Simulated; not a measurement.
A set of 12 reactions (group exchange), with CCSD(T)/CBS values in kJ/mol:

| reaction | ΔE |
| --- | --- |
| `N[SiH2]O[SiH2]N` + `NCSS` → `N[SiH2]SS` + `NCO[SiH2]N` | 96.6 |
| `C[SiH2][Zn][F]` + `CCN(C)C` → `C[N](C)[Zn][F]` + `CC[SiH2]C` | -6.2 |
| `C[O][Al]([NH2])[SH]` + `NS` → `[NH2][Al]([SH])[SH]` + `CON` | 131.8 |
| `[SiH3]C[BH][AlH][SiH3]` + CH₄ → `[CH3][AlH][SiH3]` + `BC[SiH3]` | -19.0 |
| `[SiH3][NH][AlH][BH]Cl` + `F[SiH3]` → `F[SiH2][AlH][NH][SiH3]` + `BCl` | -18.3 |
| `CN[SiH2][AsH2]` + CH₄ → `C[SiH2][AsH2]` + CH₃NH₂ | 52.9 |
| `N[SiH2][CH2][GaH2]` + `FCS` → `N[SiH2]C(F)S` + `[CH3][GaH2]` | 20.4 |
| `CC(N)[SiH2]F` + `[NH2][InH][NH2]` → `[CH3][In]([NH2])[NH2]` + `NC[SiH2]F` | -24.9 |
| `BBC(=N)Br` + `O[SiH2]F` → `BB[SiH2]F` + `N=C(O)Br` | 174.9 |
| `CN1BCC1` + `C1CCSC1` → `CC1CCCS1` + `B1CCN1` | -24.0 |
| `C/[C]([AlH2])=C\O` + `OCBF` → `OC[BH][AlH2]` + `C/C(F)=C\O` | 290.7 |
| `BN[CH2][GaH2]` + `[F][InH2]` → `[BH2][InH][F]` + `N[CH2][GaH2]` | 161.7 |

Calculated with an electronic-structure code (gas phase, PBE0-D4/def2-TZVP geometries, no zero-point term in ΔE). CCSD(T)/CBS adds triple-zeta CCSD(T) − MP2 to the extrapolated MP2 energy (def2 sets, frozen cores). This one scheme is used for every species. Double bonds are as drawn, so ΔE can hold a change between cis and trans. DFT in def2-TZVPP. B3LYP here is the variant with VWN-RPA as its local correlation; programs differ in this. def2 core potentials past Kr. For As, Br, Ga, In outer-core shells are correlated without core-valence functions, which leaves a few kJ/mol of doubt a bond. Scalar relativity is left out up to krypton. Each species was taken in one conformer, which may not be the lowest. Close contacts that the SMILES don't draw, and that count in the energies: Br···B 2.61 Å in `BBC(=N)Br`.

(1) Give the mean, mean absolute and largest difference (level minus CCSD(T)/CBS, kJ/mol) for: B3LYP-D4, ωB97X-V, ωB97M-V, B2PLYP, PBE, HF/def2-TZVPP, MP2/def2-TZVPP, CCSD/def2-TZVPP, CCSD(T)/def2-TZVPP, MP2/def2-QZVPP, SCS-MP2/def2-QZVPP, HF/CBS(def2), MP2/CBS(def2), CCSD/CBS(def2). (Estimate.)

The largest T1 diagnostic in the set is 0.016, for `[F][InH2]` (customary mark 0.02).

CCSD(T)/CBS is a level of theory with its own doubt, and the functionals carry their triple-zeta basis error, so these figures describe this set and don't rank the functionals.

Results:

(1) The program gave:
```json
{"level": "B3LYP-D4", "mean": "-0.3", "mean absolute": "5.4", "largest": "-15.2"}
{"level": "ωB97X-V", "mean": "-3.2", "mean absolute": "6.0", "largest": "-22.7"}
{"level": "ωB97M-V", "mean": "-0.6", "mean absolute": "4.0", "largest": "-10.9"}
{"level": "B2PLYP", "mean": "-0.3", "mean absolute": "3.3", "largest": "-8.8"}
{"level": "PBE", "mean": "-4.8", "mean absolute": "11.7", "largest": "-30.8"}
{"level": "HF/def2-TZVPP", "mean": "-1.4", "mean absolute": "7.3", "largest": "-22.7"}
{"level": "MP2/def2-TZVPP", "mean": "1.9", "mean absolute": "5.2", "largest": "19.4"}
{"level": "CCSD/def2-TZVPP", "mean": "-1.1", "mean absolute": "2.3", "largest": "-7.0"}
{"level": "CCSD(T)/def2-TZVPP", "mean": "-0.5", "mean absolute": "1.9", "largest": "-4.3"}
{"level": "MP2/def2-QZVPP", "mean": "2.4", "mean absolute": "5.9", "largest": "19.8"}
{"level": "SCS-MP2/def2-QZVPP", "mean": "1.1", "mean absolute": "4.5", "largest": "9.9"}
{"level": "HF/CBS(def2)", "mean": "-0.9", "mean absolute": "7.9", "largest": "-23.7"}
{"level": "MP2/CBS(def2)", "mean": "2.4", "mean absolute": "5.8", "largest": "19.8"}
{"level": "CCSD/CBS(def2)", "mean": "-0.6", "mean absolute": "1.7", "largest": "-3.9"}
```

Wall-clock times of runs on species here (4 to 16 atoms): PBE0-D4/def2-TZVPP single point (47 runs), 0.25 to 9.5 s each on 2 to 4 threads, plus one NVIDIA H100 GPU for one of the runs; wB97X-V/def2-TZVPP single point (47 runs), 0.75 to 32 s each on 2 to 4 threads, plus one NVIDIA H100 GPU for one of the runs; CCSD(T)/def2-QZVPP single point (8 runs), 4.8 to 46 s each on 2 threads, plus one NVIDIA H100 GPU for 4 of the runs; wB97M-V/def2-TZVPP single point (47 runs), 0.9 to 44 s each on 2 to 4 threads, plus one NVIDIA H100 GPU for one of the runs; MP2/def2-QZVPP single point (37 runs), 4.5 to 34 s each on 2 to 4 threads, plus one NVIDIA H100 GPU for 3 of the runs; PBE0-D4/def2-TZVP vibrational analysis (43 runs), 1.7 s to 3.9 min each on 2 to 4 threads, plus one NVIDIA H100 GPU for 2 of the runs. They ran on various AMD EPYC, Arm Neoverse and Intel Xeon processors (where recorded). Some hosts and some GPUs were shared, and the program was a development build.
